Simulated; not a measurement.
Minus the highest occupied eigenvalue as an estimate of the ionisation energy, N to N6+. The LB94 potential has the -1/r tail that LDA and GGA lack but no energy functional. Method: Dirac Kohn-Sham, LB94 model potential, spin-unpolarised, spherical densities, finite nucleus; open shells fill j = l - 1/2 first; Fermi nuclear charge, rms radius 2.5582 fm; computed with a radial shooting solver on a logarithmic mesh with Libxc functionals.

| species | configuration | HOMO | -e(HOMO) (eV) | <r> (bohr) | IE, NIST (eV) | kind |
|---|---|---|---|---|---|---|
| N | [He] 2s2 2p3 | 2p3/2 | 12.725 | 1.43 | 14.534 | exp. |
| N+ | [He] 2s2 2p2 | 2p1/2 | 27.457 | 1.25 | 29.601 | semi-emp. |
| N2+ | [He] 2s2 2p1 | 2p1/2 | 45.237 | 1.11 | 47.445 | semi-emp. |
| N3+ | [He] 2s2 | 2s1/2 | 75.435 | 1.11 | 77.474 | exp. |
| N4+ | [He] 2s1 | 2s1/2 | 96.001 | 1.05 | 97.890 | exp. |
| N5+ | [He] | 1s1/2 | 539.88 | 0.227 | 552.07 | theory |
| N6+ | 1s1 | 1s1/2 | 638.92 | 0.217 | 667.05 | theory |

Reference values: NIST Atomic Spectra Database (exp. = measured, semi-emp. = semi-empirical, theory = theoretical value adopted there). Spin polarisation and multiplet splitting are left out.

Beside tabulated values, note that spin-unpolarised runs miss the spin-polarisation part of the exchange energy of open shells.

Run times: 7 timed runs behind this took 0.02 to 3.5 s of wall time each (median 0.03 s), on one thread (processor not recorded).
